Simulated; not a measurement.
The numbers below are computed, except where a source is named.
All-electron atom: Yb2+ in [Xe] 4f13 5f1 (not the ground configuration). Code: a radial shooting solver on a logarithmic mesh with Libxc functionals. Model: scalar-relativistic Kohn-Sham, SCAN, spin-polarised, spherical densities, finite nucleus; open shells are filled with parallel spins first (spin-orbit coupling, left out, can overturn this in heavy ions); meta-GGA in the generalised Kohn-Sham scheme; Fermi nuclear charge, rms radius 5.3108 fm.

Normalised radial functions P(r) = r R(r), r in bohr:

r            5s up  5p down  4f down
0.0008428   0.0468   0.0010   0.0000
0.0009891   0.0531   0.0013   0.0000
0.00117     0.0605   0.0017   0.0000
0.001373    0.0683   0.0022   0.0000
0.001611    0.0769   0.0029   0.0000
0.001891    0.0863   0.0038   0.0000
0.002219    0.0964   0.0050   0.0000
0.002604    0.1072   0.0066   0.0000
0.00308     0.1190   0.0087   0.0000
0.003615    0.1305   0.0114   0.0000
0.004242    0.1418   0.0148   0.0000
0.004978    0.1525   0.0192   0.0000
0.005842    0.1618   0.0249   0.0000
0.006855    0.1688   0.0322   0.0000
0.008109    0.1725   0.0418   0.0000
0.009517    0.1711   0.0533   0.0000
0.01117     0.1632   0.0675   0.0001
0.01311     0.1474   0.0845   0.0001
0.01538     0.1219   0.1045   0.0003
0.01805     0.0856   0.1274   0.0005
0.02135     0.0355   0.1537   0.0009
0.02505    -0.0228   0.1795   0.0016
0.0294     -0.0883   0.2036   0.0027
0.0345     -0.1556   0.2225   0.0047
0.04049    -0.2162   0.2314   0.0081
0.0479     -0.2604   0.2240   0.0140
0.05621    -0.2708   0.1949   0.0233
0.06596    -0.2386   0.1395   0.0380
0.0774     -0.1574   0.0570   0.0607
0.09083    -0.0302  -0.0481   0.0950
0.1066      0.1246  -0.1621   0.1445
0.1261      0.2806  -0.2676   0.2176
0.148       0.3776  -0.3257   0.3111
0.1736      0.3794  -0.3144   0.4286
0.2038      0.2618  -0.2182   0.5680
0.2391      0.0363  -0.0434   0.7223
0.2806     -0.2411   0.1749   0.8791
0.332      -0.4866   0.3830   1.0253
0.3896     -0.5782   0.4901   1.1277
0.4572     -0.4735   0.4572   1.1774
0.5365     -0.1804   0.2730   1.1665
0.6296      0.2262  -0.0269   1.0990
0.7447      0.6624  -0.3966   0.9840
0.874       0.9615  -0.7044   0.8467
1.026       1.0849  -0.9070   0.6989
1.204       1.0357  -0.9805   0.5523
1.412       0.8602  -0.9257   0.4185
1.657       0.6251  -0.7733   0.3037
1.961       0.3865  -0.5652   0.2044
2.301       0.2112  -0.3688   0.1309
2.7         0.0972  -0.2096   0.0778
3.169       0.0374  -0.1023   0.0422
3.718       0.0116  -0.0422   0.0205
4.364       0.0029  -0.0143   0.0088
5.162       0.0005  -0.0036   0.0030
6.057       0.0001  -0.0007   0.0009
7.108       0.0000  -0.0001   0.0002
8.342       0.0000  0.0000   0.0000
9.789       0.0000  0.0000   0.0000
11.49       0.0000  0.0000   0.0000
13.59       0.0000  0.0000   0.0000
15.95       0.0000  0.0000   0.0000
18.71       0.0000  0.0000   0.0000

5s up: eigenvalue -81.635 eV, 4 radial nodes at r = 0.0236, 0.0938, 0.244, 0.578 bohr, <r> = 1.18 bohr, 90 % of the charge inside 1.71 bohr. 5p down: eigenvalue -52.337 eV, 3 radial nodes at r = 0.0847, 0.247, 0.622 bohr, <r> = 1.39 bohr, 90 % of the charge inside 2.03 bohr. 4f down: eigenvalue -30.299 eV, 0 radial nodes, <r> = 0.734 bohr, 90 % of the charge inside 1.26 bohr.

Cost: the calculation behind this took 0.35 s of wall time on one thread (processor not recorded).
